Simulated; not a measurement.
Relaxation path of Ga2O (start arrangement: zigzag chain, atoms in the order O-Ga-Ga). Method: PBE-D3(BJ)/def2-TZVP, restricted as run.

```xyz
3

O     -0.3506     0.0000    -1.8302
Ga     0.7012     0.0000     0.0000
Ga    -0.3506     0.0000     1.8302
```
Charge 0, spin multiplicity 1.

Energy above the end point at the optimiser's evaluations (trial steps that it rejected included):

```
evaluation | kcal/mol
        1 | ############################## 59.71
        2 | ###### 11.40
        3 | #### 8.75
        4 | ## 3.61
        5 | # 2.61
        6 | # 2.40
        7 |  0.38
        8 |  0.01
        9 |  0.00
```

Distances along the way (Å):

| evaluation | Ga2–Ga3 | O1–Ga2 |
|---|---|---|
| 1 | 2.11 | 2.11 |
| 2 | 2.37 | 1.81 |
| 4 | 2.56 | 1.70 |
| 5 | 2.62 | 1.71 |
| 7 | 2.63 | 1.69 |
| 9 | 2.69 | 1.69 |

Outcome: the network of the start is kept, and the end is a linear chain O–Ga–Ga; minimum (C∞v). The multiplicity was held at 1; other spin states were not compared, and one may lie lower. Another start of this set ends 56.7 kcal/mol lower at this level (a linear chain Ga–O–Ga; D∞h).
